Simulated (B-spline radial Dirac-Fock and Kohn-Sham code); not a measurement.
## Levels of muonic ²²⁶Ra

Nucleus: ²²⁶Ra, uniformly charged sphere, rms radius 5.7211 fm (measured, Angeli and Marinova 2013).

Method: the Dirac equation of a negative muon with reduced mass in the field of a spherical finite nucleus, with the Uehling potential to all orders; nuclear polarisation, deformation, hyperfine structure, self-energy, higher-order vacuum polarisation, relativistic recoil and electron screening are left out. Computed with a radial B-spline solver. For strongly deformed nuclei the low levels mix with nuclear rotations, which this model lacks.

| level | binding (keV) | point nucleus, no QED (keV) | vacuum polarisation (keV) | ⟨r⟩ (fm) |
| --- | --- | --- | --- | --- |
| 1s1/2 | 11480 | 24650 | 70.920 | 8.1 |
| 2s1/2 | 4013 | 6354 | 21.478 | 23.3 |
| 2p1/2 | 5485 | 6354 | 36.971 | 14.5 |
| 2p3/2 | 5276 | 5592 | 34.253 | 15.2 |
| 3s1/2 | 1989 | 2735 | 8.547 | 47.4 |
| 3p1/2 | 2446 | 2735 | 12.475 | 35.9 |
| 3p3/2 | 2393 | 2507 | 11.927 | 36.7 |
| 3d3/2 | 2513 | 2507 | 12.761 | 28.9 |
| 3d5/2 | 2457 | 2448 | 11.883 | 29.9 |
| 4d3/2 | 1408 | 1407 | 5.556 | 58.5 |
| 4d5/2 | 1385 | 1382 | 5.230 | 59.7 |
| 4f5/2 | 1386 | 1382 | 4.624 | 50.9 |
| 4f7/2 | 1374 | 1370 | 4.475 | 51.6 |
| 5f5/2 | 886.8 | 884.5 | 2.338 | 89.4 |
| 5f7/2 | 880.5 | 878.3 | 2.266 | 90.3 |
| 5g7/2 | 880.2 | 878.3 | 1.968 | 78.7 |
| 5g9/2 | 876.5 | 874.6 | 1.934 | 79.2 |
| 6g7/2 | 611.2 | 610.1 | 1.091 | 126.1 |
| 6g9/2 | 609.1 | 608.0 | 1.073 | 126.8 |
| 6h9/2 | 608.9 | 608.0 | 0.916 | 112.2 |
| 6h11/2 | 607.5 | 606.6 | 0.906 | 112.7 |

Q: By how much does the finite nuclear size lower the 1s binding energy?

A: By 13250 keV, 53.73 % of the point-nucleus value (point value plus vacuum polarisation less the binding energy). The 1s orbit has ⟨r⟩ = 8.1 fm.
